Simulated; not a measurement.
`BNCO`, relaxed with RKS PBE-D4/def2-SVP from a rough embedded geometry. The force threshold is 0.03 eV/Å; the program also tests the step.

The species carries charge 0 and has multiplicity 1.

Start:

```xyz
10

B    -0.372   -1.495    0.346
N    -0.577   -0.220   -0.349
C     0.490    0.681    0.049
O     0.273    1.985   -0.667
H    -0.252   -2.550   -0.279
H    -0.428   -1.614    1.550
H    -1.507    0.198   -0.036
H     1.453    0.314   -0.224
H     0.420    0.932    1.175
H     0.502    1.768   -1.566
```

(1) How much energy does the relaxation release, and in how many steps? (Estimate.)

(2) Which bonds change most? (Estimate.)

(3) Give the relaxed structure. (Estimate.)

Results:

(1) Computed: 44.56 kcal/mol, in 16 steps.

(2) The calculation gave: C3–O4 from 1.503 to 1.406 Å; B1–N2 from 1.467 to 1.399 Å; C3–H8 from 1.066 to 1.115 Å; C3–H9 from 1.156 to 1.111 Å.

(3) The calculation gave: 
```xyz
10

B    -0.492   -1.491    0.265
N    -0.486   -0.100    0.406
C     0.599    0.808    0.075
O     0.259    1.729   -0.932
H     0.514   -2.038   -0.151
H    -1.495   -2.113    0.560
H    -1.323    0.388    0.741
H     1.479    0.175   -0.183
H     0.866    1.427    0.959
H     0.080    1.213   -1.741
```
